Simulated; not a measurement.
Consider the ligand exchange at the Al–S bond: `[SH][Al]([Cl])[Cl]` + `C[SeH]` → `C[Se][Al]([Cl])[Cl]` + H₂S.

Isolated molecules relaxed with PBE0-D4/def2-TZVP; ΔE leaves out vibrations. CCSD(T)/CBS adds triple-zeta CCSD(T) − MP2 to the extrapolated MP2 energy (def2 sets, frozen cores). This one scheme is used for every species. Functionals use def2-TZVPP. B3LYP here is the variant with VWN-RPA as its local correlation; programs differ in this. HSE06 is defined as in plane-wave codes. For Se outer-core shells are correlated without core-valence functions, which leaves a few kJ/mol of doubt a bond. Scalar relativity is left out up to krypton. One conformer a species, not always the lowest.

Task: Is it downhill or uphill in electronic energy at CCSD(T)/CBS, and by how much? (Best estimate.)

Result: The calculation gave: Downhill: ΔE = -1.6 kcal/mol.

Task: What do these levels give: revPBE-D4, PBE0-D4, HSE06-D4, ωB97M-V, B2PLYP, PBE-QIDH, r2SCAN, B3LYP, CCSD/def2-SVP, MP2/def2-TZVPP, SCS-MP2/def2-QZVPP, CCSD/CBS(def2)? (Best estimate.)

Result: the program gave: revPBE-D4 -1.2, PBE0-D4 -1.2, HSE06-D4 -1.2, ωB97M-V -0.7, B2PLYP -0.5, PBE-QIDH -0.9, r2SCAN -0.5, B3LYP 0.0, CCSD/def2-SVP -0.8, MP2/def2-TZVPP -1.4, SCS-MP2/def2-QZVPP -1.2, CCSD/CBS(def2) -1.3 kcal/mol.

Largest T1 diagnostic among the species: 0.009.

Leaving LDA and LC-ωPBE aside and taking each functional with its dispersion term where it has one, the values, not all of them listed here, spread over 1.8 kcal/mol, from BHLYP-D4 to B97M-V. In def2-TZVPP, CCSD(T) changes the Hartree–Fock value by −1.2 kcal/mol (the triples alone add −0.3 kcal/mol) and MP2 changes it by −1.6 kcal/mol. The D4 term adds −1.2 kcal/mol with B3LYP and −0.7 kcal/mol with PBE0; it sums over pairs of atoms, weighted by their polarisabilities, and B3LYP, whose exchange is more repulsive, gets the larger term.

Wall times of runs on species here (3 to 8 atoms): CCSD(T)/def2-SVP single point (4 runs), 0.15 to 6.5 s each; PBE-D4/def2-TZVPP single point (4 runs), 0.2 to 2.9 s each; BHLYP-D4/def2-TZVPP single point (4 runs), 1.6 to 75 s each; wB97M-V/def2-TZVPP single point (4 runs), 0.7 to 15 s each; MP2/def2-QZVPP single point (3 runs), 4.8 to 23 s each; PBE0-D4/def2-TZVP vibrational analysis (4 runs), 2.9 s to 2.9 min each. They ran on 2 to 4 threads of Arm Neoverse V1 or Arm Neoverse V2 (where recorded). Some hosts were shared, and the program was a development build.
